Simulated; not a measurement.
Coulomb parameter of the 6d shell of neutral darmstadtium in the model configuration [Rn] 5f14 6d8 7s1 7p1, as a second difference U = [E(n + 0.25) + E(n - 0.25) - 2 E(n)] / (0.25)^2 with all orbitals relaxed. "Bare": the charge of the atom changes with n. "Screened": the 7p shell takes up the change at fixed total charge, which measures U(6d,6d) + U(7p,7p) - 2 U(6d,7p). Method: scalar-relativistic Kohn-Sham, SCAN, spin-unpolarised, spherical densities, finite nucleus; meta-GGA in the generalised Kohn-Sham scheme; Fermi nuclear charge, rms radius 6.05 fm (estimated from 0.836 A^(1/3) + 0.57 fm); computed with a radial shooting solver on a logarithmic mesh with Libxc functionals.

| case | configuration | E - E(n) (eV) |
|---|---|---|
| start | [Rn] 5f14 6d8 7s1 7p1 | 0.000 |
| bare +0.25 | [Rn] 5f14 6d8.25 7s1 7p1 | -2.029 |
| bare -0.25 | [Rn] 5f14 6d7.75 7s1 7p1 | 2.554 |
| screened +0.25 | [Rn] 5f14 6d8.25 7s1 7p0.75 | -1.727 |
| screened -0.25 | [Rn] 5f14 6d7.75 7s1 7p1.25 | 1.848 |

U(bare) = 8.402 eV, U(screened by 7p) = 1.924 eV, against the Slater integral F0(6d,6d) = 13.283 eV with frozen orbitals. The step up makes a negative ion, whose loosely bound charge lowers the bare value.

Cost: 5 timed runs behind this took 0.19 s of wall time each, on one thread (processor not recorded).
